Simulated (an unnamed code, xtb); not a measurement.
Zero-point energy: GFN2-xTB against B3LYP (VWN5) for 8 period-3 main-group species (kcal/mol; each level at its own relaxed geometries; xtb for GFN2-xTB; the unnamed code for the rest; where no basis is named, def2-TZVP; DFT functionals carry a dispersion term only where D3 is named).

| species | quantity | GFN2-xTB |
|---|---|---|
| C2H6Cl2Si (SMILES [SiH3][C@@H](Cl)CCl), singlet | harmonic zero-point energy | 43.89 |
| CH4Cl2Si (SMILES C[SiH](Cl)Cl), singlet | harmonic zero-point energy | 30.00 |
| Cl2H2O2Si2, Cl[Si@H]1O[Si@H](Cl)O1 (C2h), singlet | harmonic zero-point energy | 18.72 |
| C2H7NSi (SMILES [H]/N=C\[SiH2]C), singlet | harmonic zero-point energy | 51.89 |
| CH6Si2, C1[SiH2][SiH2]1 (C2v), singlet | harmonic zero-point energy | 35.86 |
| CH8OSi2 (SMILES CO[SiH2][SiH3]), singlet | harmonic zero-point energy | 50.80 |
| CH(SiH3)3, singlet | harmonic zero-point energy | 55.24 |
| BH3(SMe2), singlet | harmonic zero-point energy | 66.03 |

Problem. In which direction, and by how much, should these GFN2-xTB values differ from B3LYP (VWN5)?

Solution. Over these rows GFN2-xTB lies above B3LYP (VWN5) in 0 and below it in 8. Mean signed difference -1.39 kcal/mol (median -1.16), mean absolute 1.39 kcal/mol. Range: -2.65 (CH(SiH3)3, singlet) to -0.71 (CH4Cl2Si (SMILES C[SiH](Cl)Cl), singlet); the mean absolute value is 3.1 % of the mean B3LYP (VWN5) value.

| species | quantity | GFN2-xTB | PBE | B3LYP (VWN5) | GFN2-xTB − B3LYP (VWN5) |
|---|---|---|---|---|---|
| C2H6Cl2Si (SMILES [SiH3][C@@H](Cl)CCl), singlet | harmonic zero-point energy | 43.89 | 44.12 | 45.51 | -1.62 |
| CH4Cl2Si (SMILES C[SiH](Cl)Cl), singlet | harmonic zero-point energy | 30.00 | 29.89 | 30.71 | -0.71 |
| Cl2H2O2Si2, Cl[Si@H]1O[Si@H](Cl)O1 (C2h), singlet | harmonic zero-point energy | 18.72 | 19.16 | 19.90 | -1.17 |
| C2H7NSi (SMILES [H]/N=C\[SiH2]C), singlet | harmonic zero-point energy | 51.89 | 51.50 | 53.03 | -1.15 |
| CH6Si2, C1[SiH2][SiH2]1 (C2v), singlet | harmonic zero-point energy | 35.86 | 35.72 | 36.88 | -1.01 |
| CH8OSi2 (SMILES CO[SiH2][SiH3]), singlet | harmonic zero-point energy | 50.80 | 50.93 | 52.60 | -1.80 |
| CH(SiH3)3, singlet | harmonic zero-point energy | 55.24 | 55.94 | 57.89 | -2.65 |
| BH3(SMe2), singlet | harmonic zero-point energy | 66.03 | 65.30 | 67.02 | -0.99 |

B3LYP (VWN5) is itself an approximate functional, so these are differences between two approximations. How the rows were picked: each rests on the lowest structure that B3LYP (VWN5) found for a species, here main-group singlets alone, and only if it has the bonds drawn (isomer and cluster sets apart). 65 such values of this class stand on points that pass the checks (modes over 15 cm⁻¹, clear bonding, no singlet with degenerate open orbitals and, where defined, T1 under 0.022 for singlets or 0.03 for open shells and <S²> within 0.1 of the pure value); species with a large T1 in CCSD(T) are not taken. For 35 of them GFN2-xTB reaches like points (same bonds, angles within 12°, torsions within 30°, angle sums at three-coordinate atoms within 8°) that pass too; the other 30 are left out, so the spread may be understated. These 8, one a species, are a random draw from those not tabulated elsewhere. Differences are taken before rounding.
